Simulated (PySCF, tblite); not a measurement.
Isomers of C5H10O3. Computed values, GFN2-xTB/tblite, gas phase, harmonic and unscaled. Against measured fundamentals such values can be off by several per cent, at times by over 20. One conformer each.

Electronic energies: PBE0/pcSseg-1 single points on the GFN2-xTB geometries (PySCF, gas phase).

| SMILES | electronic energy, lowest = 0 (kcal/mol) |
| --- | --- |
| CCCOC(=O)OC | 0.0 |
| CO[C@@H]1OC[C@H](C)O1 | 23.1 |
| COC(=O)CCCO | 7.6 |

Question: How do GFN2-xTB zero-point energies change the relative energies?

Answer: 
```csv
SMILES,ZPE (kcal/mol),of it from modes above 1550 cm⁻¹,electronic (kcal/mol),"with ZPE, lowest = 0 (kcal/mol)",lowest mode (cm⁻¹),rings
CCCOC(=O)OC,92.7,45.5,0.0,0.0,11,0
COC(=O)CCCO,92.4,45.9,7.6,7.3,29,0
CO[C@@H]1OC[C@H](C)O1,93.4,42.5,23.1,23.8,73,1
```

The zero-point energies span 1.0 kcal/mol, from `COC(=O)CCCO` to `CO[C@@H]1OC[C@H](C)O1`. The order is unchanged.

Question: And how do the electronic energies of GFN2-xTB itself compare?

Answer: `CCCOC(=O)OC` 0.0; `COC(=O)CCCO` 16.0; `CO[C@@H]1OC[C@H](C)O1` 9.6 kcal/mol, lowest = 0. Against the energies above, taken from the same isomer `CCCOC(=O)OC`, the largest difference is 13.5 kcal/mol.

Wall time of the runs with 18 atoms in the input: PBE0/pcSseg-1 NMR shielding in PySCF (3 runs), 24 to 26 s each. They ran on one thread of AMD EPYC 9R14 or Arm Neoverse V1. Each time covers all that its run computed. The hosts were shared, so the times are rough.
